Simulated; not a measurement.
A nudged elastic band was laid between two geometries of C2H3FSi (7 atoms, charge 0, multiplicity 1).

These are results of an electronic-structure code, RKS revPBE-D4/6-31G*, not measurements.

```json
{"movable images": "5", "climbing image": "yes", "spring": "5.0 eV/Å²", "optimiser": "quadratic models (default)", "start path": "through a guess of the saddle point", "force threshold": "0.05 eV/Å", "iteration limit": "60", "end points": "relaxed"}
```

Initial state:

```xyz
7
Properties=species:S:1:pos:R:3
C -0.332 -1.860 -0.645
C -0.118 -0.719 -0.247
Si 0.208 0.973 0.364
F -0.426 2.055 -0.675
H -0.517 -2.861 -0.996
H -0.439 1.150 1.702
H 1.686 1.193 0.450
```

Final state:

```xyz
7
Properties=species:S:1:pos:R:3
C -0.120 -0.717 -0.250
C -0.330 -1.860 -0.645
Si 0.207 0.973 0.363
F -0.427 2.056 -0.676
H -0.516 -2.862 -0.992
H -0.439 1.149 1.703
H 1.686 1.193 0.451
```

Question: What changes between the two ends?

Answer: Bonds broken: C1–H5, C2–Si3. Bonds formed: C1–Si3, C2–H5.  The two ends are copies of one structure, up to a mirror image or an exchange of like atoms.

Question: Give the energies along the band, and the barrier.

Answer: It converged. The highest image is number 2 of 0 to 6, 195.5 kJ/mol above the ends, which have the same energy within 2 meV. Neighbouring images differ by up to 1.5 eV, so the band resolves the path poorly. A vibrational analysis at the climbing image gives one clearly imaginary mode, 834i cm⁻¹: a first-order saddle point. The orbitals stay closed-shell, which can raise the energy where a bond breaks towards radicals; this wasn't checked here.

```csv
image,path coordinate (Å),energy (kJ/mol),C1–H5 (Å),C2–Si3 (Å),C1–Si3 (Å)
0,0.00,0.0,1.08,1.83,3.06
1,0.93,50.3,1.06,1.81,2.99
2,1.87,195.5,1.24,1.86,3.14
3,2.90,166.5,2.15,1.90,2.68
4,3.92,92.7,2.33,2.34,1.89
5,4.95,26.9,2.30,2.87,1.82
6,5.98,0.0,2.30,3.05,1.83
```

Question: What is the geometry of the highest image?

Answer: 
```xyz
7
Properties=species:S:1:pos:R:3:forces:R:3
C 0.171 -2.120 -0.792 0.01 0.00 0.00
C 0.126 -0.911 -0.370 -0.03 -0.01 0.01
Si 0.175 0.831 0.269 0.01 0.00 0.00
F -0.414 1.866 -0.837 0.00 0.00 0.00
H -0.929 -1.762 -0.351 0.02 0.01 0.00
H -0.680 0.890 1.493 0.00 0.00 0.00
H 1.611 1.138 0.543 0.00 0.00 0.00
```

Run time: 4 min on 1 thread of Arm Neoverse V2, on a shared host, peak memory 0.12 GiB.
